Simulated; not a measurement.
Species: Np II. Configuration: [Rn] 5f5 7d1 (not the ground configuration).

All-electron calculation, Dirac Kohn-Sham, PBE, spin-unpolarised, spherical densities, finite nucleus; open shells fill j = l - 1/2 first; Fermi nuclear charge, rms radius 5.7436 fm. Program: a radial shooting solver on a logarithmic mesh with Libxc functionals.

Energy parts (eV):
part                       energy
total                  -785310.69
kinetic                 965902.68
electron-nucleus      -2029951.35
Hartree                 292020.18
exchange-correlation    -13282.20

Orbitals (lengths in bohr, moments of r in powers of bohr):
orbital  occ.  eigenvalue (eV)      <r^2>       <r^4>   <1/r>
1s1/2       2        -118739.8  0.0002542   1.853e-07   124.8
2s1/2       2        -22273.33   0.003737  0.00002500   31.65
2p1/2       2        -21509.37   0.002565  0.00001422   31.64
2p3/2       4        -17470.70   0.003729  0.00002734   23.08
3s1/2       2        -5646.352    0.02417   0.0008884   11.51
3p1/2       2        -5293.394    0.02167   0.0007506   11.42
3p3/2       4        -4360.247    0.02778    0.001208   9.158
3d3/2       4        -3794.537    0.02081   0.0007627   9.062
3d5/2       6        -3606.264    0.02244   0.0008736   8.610
4s1/2       2        -1451.799     0.1119     0.01794   4.934
4p1/2       2        -1291.159     0.1113     0.01819   4.827
4p3/2       4        -1046.572     0.1386     0.02800   4.049
4d3/2       4        -789.0215     0.1377     0.02922   3.870
4d5/2       6        -744.1669     0.1463     0.03290   3.712
4f5/2       6        -405.5339     0.1392     0.03450   3.449
4f7/2       8        -393.7369     0.1434     0.03655   3.389
5s1/2       2        -327.9885     0.4785      0.3211   2.195
5p1/2       2        -264.9845     0.5187      0.3842   2.084
5p3/2       4        -206.4700     0.6468      0.5985   1.794
5d3/2       4        -113.8769     0.8196       1.018   1.570
5d5/2       6        -105.2078     0.8756       1.165   1.510
6s1/2       2         -55.7171      2.370       8.089  0.9146
6p1/2       2         -37.7500      2.995       13.36  0.8063
6p3/2       4         -28.5975      3.962       23.57  0.6854
5f5/2       5         -10.4987      2.668       17.24  0.9355
5f7/2       0          -9.6146      2.894       20.90  0.9052
7d3/2       1          -3.4369      69.01        6616  0.1590
7d5/2       0          -3.3530      71.58        7116  0.1572

The highest occupied level is 7d3/2 at -3.437 eV. The configuration is held as typed, so some empty levels lie below it. The density falls to 0.001 e/bohr^3 at r = 3.83 bohr. Summed over all electrons, <r^2> = 126.9 bohr^2, which gives a Langevin (diamagnetic) susceptibility term of -101 x 10^-6 cm^3/mol.

Time and hardware: the run behind this took 0.24 s (wall time) on one thread (processor not recorded).
